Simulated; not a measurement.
Molecule: H4S2 (charge +1, doublet). It need not be the lowest isomer of its formula. SMILES: S.[SH2+]
Coordinates optimised at B3LYP-D3(BJ)/def2-TZVP:
```xyz
6

S     -0.0036    -0.1427    -1.4247
H      0.9804     0.7780    -1.5092
H     -0.9766     0.7900    -1.5056
S      0.0050     0.1427     1.4247
H      0.9657    -0.8026     1.5058
H     -0.9910    -0.7651     1.5090
```
Charge +1, spin multiplicity 2.

Quantity: vertical electron affinity (to the singlet state of charge +0; a negative value means that the extra electron is unbound and the number depends on the basis; each state is the SCF solution reached for its spin), in eV. Cores are frozen in the correlated levels unless marked. UHF or UKS for open shells. No spin-orbit coupling. No relativistic terms. Basis-set limits of correlation are two-point, X^-3; Hartree-Fock from the larger set. [CCSD(T)-MP2]/basis is that difference in the basis named.

```
level                                                                      program  vertical electron affinity (eV)
-------------------------------------------------------------------------  -------  -------------------------------
CAM-B3LYP/def2-TZVPD                                                       unnamed                             8.02
wB97M-V/def2-TZVPD                                                         unnamed                             8.08
SCS-MP2/def2-TZVPPD                                                        unnamed                             8.15
RI-MP2/CBS(aug-cc-pV(T+d)Z,aug-cc-pV(Q+d)Z)+[CCSD(T)-MP2]/aug-cc-pV(T+d)Z  unnamed                                ?
```

Question: What belongs in the gaps?

Answer: 
- RI-MP2/CBS(aug-cc-pV(T+d)Z,aug-cc-pV(Q+d)Z)+[CCSD(T)-MP2]/aug-cc-pV(T+d)Z, vertical electron affinity (eV): 8.30
